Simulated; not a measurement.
Trial structure: VO2F, start shape: trigonal planar.

```xyz
4

V      0.0160     0.0277     0.0000
O      1.9715     0.0277     0.0000
O     -0.9618     1.7213     0.0000
F     -1.0258    -1.7767     0.0000
```
Charge 0, spin multiplicity 1.

The numbers are results of PBE0-D3(BJ)/def2-TZVP, restricted as run, not measurements.

After 8 energy evaluations the energy has fallen by 5.81 eV and the intended bonds are there, in a shape that is trigonal planar. The end point (C2v): first-order saddle, 110i cm⁻¹. The lowest imaginary mode moves mainly O2, O3, V1, F4. The symmetry of the start probably held the run here.
Followed downhill from there, the structure relaxes by a further 0.028 eV and now the bonds are those of the previous point, in a shape that is pyramidal, angles summing to 349° (now against before: another conformation or arrangement). The end point (Cs): minimum.

Final geometry:
Bond lengths (Å): V1–O2 1.570, V1–O3 1.570, V1–F4 1.755; angles (°): O2–V1–O3 110.7, O2–V1–F4 119.1, O3–V1–F4 119.1.

Bonds are judged by distance (1.2 times the sum of covalent radii, 1.32 for bridging hydrogen, 1.5 where pieces are held stiffly; atoms across a flat four-ring of two O, N, S or halogen bridges, and doubly bridged s-block atoms, are not joined).

The first relaxation and Hessian took around 100 core-seconds (rough).
